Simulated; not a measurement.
Values are calculated unless marked as measured or tabulated.
Problem. Coherent X-ray form factor from a spherical all-electron density. Level of theory: scalar-relativistic Kohn-Sham, PBEsol, spin-polarised, spherical densities, finite nucleus; Fermi nuclear charge, rms radius of each element as measured or else 0.836 A^(1/3) + 0.57 fm (a radial shooting solver on a logarithmic mesh with Libxc functionals).

sin(theta)/lambda (1/angstrom),f0 (electrons)
0.05,90.156
0.1,87.768
0.15,84.215
0.2,79.981
0.25,75.523
0.3,71.177
0.4,63.459
0.5,57.145
0.6,51.876
0.8,43.374
1,36.861
1.25,30.609
1.5,25.627
2,18.529

The species is in the configuration that NIST lists as its ground one. Which atom or ion scatters so?

Solution. The americium ion Am4+, [Rn] 5f5. Extrapolating in s^2 from the first two rows gives f0(0) = 91.0, near the electron count 91; among species with that count, the fall with angle is slower the higher Z, and the table is that of Z = 95; from so few rows the species is fixed only to a neighbour or two.

Time and hardware: the run behind this took 0.4 s (wall time) on one thread (processor not recorded).
